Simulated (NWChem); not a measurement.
```csv
,SMILES,formula,geometry optimised at
A,[F][GaH][Br],GaHBrF,PBE0/def2-SVP
B,[Be]([F])[OH],BeHOF,PBE-D3(BJ)/def2-SVP
C,[SeH][Mg][I],MgHSeI,PBE-D3(BJ)/def2-SVP
D,[Cd]([SH])[I],CdHSI,PBE0/def2-SVP
```

Question: Rank by dipole moment, lowest first, as NWChem gives it at B97-2/def2-SVP; def2 core potentials past Kr. Flexible species stand in one conformer each, which need not be the lowest.

Answer: C (0.72 D), D (1.06 D), A (1.96 D), B (2.35 D)
